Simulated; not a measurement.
Relaxed structures of C2H5NSi, singlet (PBE0-D4/def2-TZVP; forces vanish, vibrations not checked; lower isomers may exist, and structures with a doubtful reference or unclear bonds are left out; Å). Computed with an electronic-structure code (basis: def2-TZVPP); correlated methods freeze the cores.

Question: Rank them by CCSD(T) energy, lowest first, and give each one's height above the lowest. Links in brackets join atoms within 1.22 times the sum of their covalent radii (1.1 for two metals). (Judge from chemistry; the value comes from the calculation.)
A.
C₂H₅NSi (C=[Si]=CN)
```
9
angstrom
C -0.3495 1.5328 -0.6355
Si -0.4461 0.0712 -1.6159
C 0.3931 -1.0133 -0.2999
N 0.0154 -1.0077 0.9509
H -0.7456 2.4717 -1.0179
H 0.2748 1.6701 0.2471
H 1.1214 -1.7971 -0.5211
H 0.3845 -1.6317 1.6542
H -0.6482 -0.2960 1.2380
```
B.
C₂H₅NSi ([CH2][NH][Si][CH2])
```
9
angstrom
C -0.3115 1.5711 -0.7032
Si -0.4521 0.1037 -1.6274
C 0.0246 -1.0471 0.9962
N 0.3493 -0.9887 -0.2329
H -0.6884 2.5047 -1.1166
H 0.2256 1.7004 0.2351
H 1.0425 -1.6729 -0.5250
H 0.4882 -1.7548 1.6795
H -0.7382 -0.3633 1.3565
```
C.
C₂H₅NSi ([CH2][CH][Si][NH2])
```
9
angstrom
C 0.0477 -1.0085 0.9984
Si -0.3456 0.1180 -1.6089
C 0.4052 -1.0157 -0.2871
N -0.3243 1.5701 -0.7108
H -0.7136 2.4261 -1.0725
H 0.0875 1.6876 0.2040
H 1.0548 -1.8284 -0.6160
H 0.4003 -1.7513 1.7104
H -0.6387 -0.2646 1.3976
```

Answer: By the calculation: C (0.00 kcal/mol), B (38.13 kcal/mol), A (50.73 kcal/mol). Heights count from the lowest.

No T1 diagnostic of these runs exceeds 0.024. The restricted Hartree–Fock reference is unstable towards an unrestricted one at one or more of these structures.

For scale, one of the runs: CCSD(T)/def2-TZVPP, 205 basis functions, launched by `dft run in.yaml --threads 2 --pin off --events-out ev --progress --plain --max-ram 4352MiB`. The run took 100 s on 2 CPU threads of an Arm Neoverse V1 (shared host), with 2.6 GiB of host memory at its peak.
